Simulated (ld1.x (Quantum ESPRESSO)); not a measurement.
Pseudopotential generation for lithium: ultrasoft, PBE, scalar-relativistic.

ld1.x (Quantum ESPRESSO) 7.5 input, shortened:

```
&input
   title='Li', zed=3., rel=1, dft='PBE', iswitch=3,
   config='[He] 2s1 2p0'
 /
 &inputp
   pseudotype=3, tm=.true., lloc=-1, rcloc=2.50,
   nlcc=.false.
 /
4
1S  1  0   2.00   0.00  0.90  1.20  0.0
2S  2  0   1.00   0.00  0.90  1.20  0.0
2P  2  1   0.00   0.00  4.35  4.65  0.0
2P  2  1   0.00   5.20  4.35  4.65  0.0
 &test
   configts(1)='1s2 2s1 2p0'
 /
```

All-electron outer shells of the reference configuration (PBE, scalar-relativistic, ld1.x):

```tsv
shell	level (eV)	outermost node (bohr)	outermost maximum (bohr)
1s	-51.85	–	0.36
2s	-2.87	0.83	3.12
2p	-1.09	–	3.81
```

Calculated quality:

- Configuration tests: 1 of 4 tests not solved or not reliable; not counted: 1s1 2s1 2p0 (solver errors, printed error -3.6 eV)
- Lowest eigenvalue of the overlap operator: 0.10 (p channel)

A Bessel basis up to 400 Ry misses an occupied level by 0.56 Ry, so cutoffs and ghosts were not judged. The potential misses its own reference levels by up to 1.6 eV, so it is not fit for use.

Generation and tests took about 1.6 s on one core of a shared server CPU.
